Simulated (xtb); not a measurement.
Cl$_{4}$F$_{2}$In$_{2}$, singlet, geometry from GFN2-xTB (such geometries of metal compounds can be far from the true shape).

xtb was given this input:
```
$ xtb mol.xyz --gfn 2 --grad --json

# file mol.xyz
8

In     1.75831238    -0.00995828    -0.01156671
In    -1.75831238     0.00995828     0.01156671
F      0.00783314     1.39007443    -0.00602062
Cl     2.46167576    -0.00458415     2.14435383
Cl     2.43314645    -0.02313790    -2.17655345
F     -0.00783314    -1.39007443     0.00602062
Cl    -2.43314645     0.02313790     2.17655345
Cl    -2.46167576     0.00458415    -2.14435383
```

**Question.** Estimate the dipole moment that GFN2-xTB (xtb 6.7.1) returns for this input.

**Answer.** 0.00 D

**Question.** What partial charges in atom order does GFN2-xTB give?

**Answer.** In1 0.33, In2 0.33, F3 -0.32, Cl4 0.00, Cl5 0.00, F6 -0.32, Cl7 0.00, Cl8 0.00

**Question.** Predict the HOMO-LUMO gap from GFN2-xTB.

**Answer.** 3.27 eV

**Question.** Predict the total energy from GFN2-xTB.

**Answer.** -30.4313 Eh
